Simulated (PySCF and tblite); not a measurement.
Values are calculated unless marked as measured or tabulated.
System: C₇H₁₂F (charge +1), numbered as in [F:1][CH2:2][C+:3]1[CH2:4][CH2:5][CH2:6][CH2:7][CH2:8]1.

Level: CAM-B3LYP/pcSseg-1 + D3(BJ), IEF-PCM methanol on PBE0-D3(BJ)/def2-SVP stationary points, with GFN2-xTB thermal terms. Rates follow Eyring's equation with the number of equivalent paths and no tunnelling. Run with tblite and PySCF.

The ion is treated without a counter-ion.

Question: How high is the barrier to the shift of H on C5 from C5 to C3, through which structure does it pass, and what rate follows at 298 K?

Answer: The electronic barrier is 13.3 kcal/mol and ΔG‡(298 K) 14.1 kcal/mol, over a C1 saddle with an imaginary mode of 269i cm⁻¹ (GFN2-xTB). With 1 equivalent path, k is 311 s⁻¹, a mean lifetime of the start of 3.2 ms against this motion. The end lies 4.2 kcal/mol above the start in free energy.
